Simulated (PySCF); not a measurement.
Choosing a molecule for a target property.

Each SMILES stands for a single optimised conformer of the isolated species, non-relativistic unless stated. Electronic properties by PySCF.

The conformers computed, where there is a choice (atom-mapped SMILES and torsion angles):
- `[PH2:1][CH2:2][CH2:3]/[P:4]=[P:5]/[c:6]1[cH:7][cH:8][cH:9][s:10]1`: P1–C2–C3–P4 -178°, C2–C3–P4–P5 -84°, P4–P5–C6–C7 -12°, H–P1–C2–C3 -46°, H–P1–C2–C3 46°
- `[CH2:1]=[CH:2][O:3][SiH2:4][CH2:5][C:6](=[O:7])[C:8]#[C:9][CH3:10]`: C1–C2–O3–Si4 -174°, C2–O3–Si4–C5 -176°, O3–Si4–C5–C6 177°, Si4–C5–C6–O7 83°
- `[CH2:1]=[CH:2][CH2:3][CH:4]=[C:5]=[O:6]`: C1–C2–C3–C4 -117°, C2–C3–C4–C5 -109°
- `[CH3:1][S:2][c:3]1[cH:4][cH:5][cH:6][c:7]([NH3+:8])[cH:9]1`: C1–S2–C3–C4 -2°
- `[O:1]=[S:2](=[O:3])([CH2:4][F:5])[O:6][CH:7]1[CH2:8][CH2:9]1`: O1–S2–C4–F5 -159°, O1–S2–O6–C7 37°, S2–O6–C7–C8 173°
- `[CH3:1][P@@H+:2]1[C:3]([F:4])=[C:5]1[C:6]([CH3:7])([CH3:8])[CH3:9]`: C3–C5–C6–C7 -123°

(1) Wanted: smallest rotational constant between 0.3 GHz and 0.5 GHz (GFN2-xTB) and HOMO–LUMO gap below 8 eV (PBE0/pcSseg-1), at GFN2-xTB geometries. Which candidate meets both?
A. `O=C=CCC=C`
B. `C[P@@H+]1C(F)=C1C(C)(C)C`
C. `O=S(=O)(CF)OC1CC1`
D. `C=CO[SiH2]CC(=O)C#CC`
E. `PCC/P=P/C1=CC=CS1`
F. `CSc1cccc([NH3+])c1`

Results:

(1) D. Computed values:
```csv
species,smallest rotational constant,HOMO–LUMO gap
PCC/P=P/C1=CC=CS1,0.245 GHz,3.61 eV
C=CO[SiH2]CC(=O)C#CC,0.387 GHz,5.56 eV
CSc1cccc([NH3+])c1,0.669 GHz,5.06 eV
C[P@@H+]1C(F)=C1C(C)(C)C,0.778 GHz,7.07 eV
O=S(=O)(CF)OC1CC1,0.938 GHz,9.23 eV
O=C=CCC=C,1.471 GHz,5.77 eV
```

Time and hardware: 6 timed runs behind this (PBE0/pcSseg-1 NMR shielding; inputs of 12 to 22 atoms) needed 22 to 90 s of wall time each (median 54 s), on one thread of various Arm Neoverse processors (where recorded). Some hosts were shared with other jobs, which can slow a run.
